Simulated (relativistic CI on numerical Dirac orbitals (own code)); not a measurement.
# Md³⁺: what numerical and physical settings do to a radial Dirac CI calculation

Reference input:

```
atom Md  Z=101  charge=3  electrons=98
nucleus A=258  rms_radius_fm=5.8921
hamiltonian dirac-coulomb  breit=on  qed=on  c_scale=1
orbitals kli  potential=per-configuration
slater_scale 1
correlation none
mixing on
grid step=0.0125 r_max=64.9
scf mixing=0.4 start=green max_iterations=150 tolerance=2e-08 node_fill=0.05
configurations
  [Rn] 5f12
end
```

Computed lowest total energy -35700.14019 Ha, first excitation 4426.6 cm⁻¹, 13 SCF steps. Runs with settings changed; * marks those that are bad on purpose (the QED terms keep the true α when c is scaled):

```csv
Changed,Outcome,Lowest level,ΔE (Ha),First excitation (cm⁻¹),SCF steps,Message
"iteration limit 20, speed of light × 0.8",converged,5f12 3H_6,-4000,3834.5,15,
iteration limit 20,converged,5f12 3H_6,0,4426.6,13,
"node fill of the KLI weights 0, nuclear radius 6.4813 fm, Breit term off",converged,5f12 3H_6,-47,4371.6,13,
SCF mixing 0.9,converged,5f12 3H_6,-2.19e-09,4426.6,15,
node fill of the KLI weights 50 *,converged,5f12 3H_6,1.86,3657.0,14,
configuration list: extra electron *,refused,,,,0,"configuration [Rn] 5f12 7s has 99 electrons, the ion has 98"
```

With so few configurations and no correlation, terms lie too far apart (by 10 to 50 % near neutrality), their order can be wrong, and levels of other configurations are missing.
